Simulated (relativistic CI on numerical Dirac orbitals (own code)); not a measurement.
What each ingredient does to the levels of Ra⁴⁷⁺

Base calculation: Dirac-Coulomb-Breit CI, orbitals from a KLI potential per configuration, a model potential for QED, unscaled Slater integrals.

CI space (outside the closed core [Ar] 3d10): 4s²4p⁶4d⁵, 4s²4p⁶4d⁴4f, 4s²4p⁵4d⁶, 4s²4p⁵4d⁵4f, 4s4p⁶4d⁶, 4s4p⁶4d⁵4f, 4s²4p⁶4d⁴5s, 4s²4p⁶4d³4f5s, 4s²4p⁶4d⁴5p, 4s²4p⁶4d⁴5d, 4s²4p⁵4d⁵5s, 4p⁶4d⁶4f, 4s²4p⁶4d⁴5f, 4s²4p⁶4d³5s5p, 4s4p⁶4d⁴4f5s, 4s²4p⁶4d⁴5g, 4s²4p⁶4d⁴6s, 4p⁶4d⁷, 4p⁵4d⁸, 4p⁵4d⁷4f, 4s²4p⁶4d³5s², 4s²4p⁶4d²4f5s², 4s²4p⁵4d³4f5s², 4s4p⁶4d³4f5s². Double excitations out of closed p, d and f shells are left out; levels of such configurations are missing from the list, as are those of other unlisted configurations, and high levels can miss mixing partners. These lack a partner that the ground configuration has and come out too high: 4s²4p⁵4d⁵5s.

Variants: (1) valence Slater integrals scaled by 0.9; (2) one mean potential for all configurations. Shifts of the energy above 4s²4p⁶4d⁵ ²D5/2, in cm⁻¹, for the lowest level and the first level of each name with at least 55 % of one term (blank where a level changes its place among those of its configuration and J or its character, or is not in the variant):

```
            Level     Base    Δ(1)  Δ(2)
  4s²4p⁶4d⁵ ²D5/2        0       0     0
  4s²4p⁶4d⁵ ²D3/2   500081  -12528   +12
  4s²4p⁶4d⁵ ⁴G9/2   704690   +2134   +34
 4s²4p⁶4d⁵ ²I13/2   719803    +618   +36
  4s²4p⁶4d⁵ ⁴D1/2   724091    +612   +30
  4s²4p⁶4d⁵ ²G7/2   769836   -4180   +30
  4s²4p⁶4d⁵ ⁴F5/2   781050   -5581   +30
  4s²4p⁶4d⁵ ²P3/2   907941  -18205   +25
4s²4p⁵4d⁶ ⁴H°13/2  2446370  +11704  -608
```

At this charge energies of transitions that change n are usually good to better than 1 %, and those within a shell (Δn = 0) to a few per cent.

Ionisation energy from the two ground configurations alone: base 2543.81 eV. The NIST ASD value (theoretical) is 2544 eV.

LS names give the leading component of a level, which can be under half, so a name can repeat, a term be missing and a line seem to break the LS rules.

Run times: 3 timed runs behind this needed 10 to 11 s of wall time each, on one thread of AMD EPYC 9R45 (Zen 5). The hosts were shared, so the times are rough.
